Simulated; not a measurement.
Results of a calculation; reference values are marked as such.
Species: Cn. Configuration: [Rn] 5f14 6d10 7s2 (a chosen configuration; the ground configuration is not known). Code: a radial shooting solver on a logarithmic mesh with Libxc functionals. Model: scalar-relativistic Kohn-Sham, PBE, spin-polarised, spherical densities, finite nucleus; Fermi nuclear charge, rms radius 6.07 fm (estimated from 0.836 A^(1/3) + 0.57 fm).

Local quantities along the radius. ELF = 1/(1 + alpha^2) is the electron localisation function; alpha = (tau - tau_W)/tau_unif compares the Pauli kinetic energy density with that of the uniform gas (summed over spins). tau is taken from the large components.

```
   r/bohr * ELF (the largest magnitude, 1, reaches the edge; | marks zero)
0.0009719 |                                                      *
 0.001328 |                                                      *
 0.001814 |                                                      *
 0.002478 |                                                      *
 0.003386 |                                                      *
 0.004588 |                                                     *
 0.006268 |                                                 *
 0.008564 |                                    *
   0.0117 |                    *
  0.01598 |                    *
  0.02184 |                                 *
  0.02983 |                                         *
  0.04043 |                                *
  0.05523 |                  *
  0.07546 |                              *
   0.1031 |                                    *
   0.1408 |                   *
   0.1924 |                               *
   0.2628 |                                   *
   0.3562 |               *
   0.4866 |                                *
   0.6648 |                              *
   0.9083 |                       *
    1.241 |                             *
    1.695 |                            *
    2.316 |                         *
    3.139 |                 *
    4.288 |     *
    5.858 *
    8.003 *
```

On this mesh the ELF has minima near r = 0.014, 0.055, 0.14, 0.36, 0.91 bohr, which separate the shells, and maxima near 0.030 (0.76), 0.089 (0.68), 0.22 (0.70), 0.57 (0.64), 1.4 (0.55).

Cost: the calculation behind this needed 0.39 s of wall time on one thread (processor not recorded).
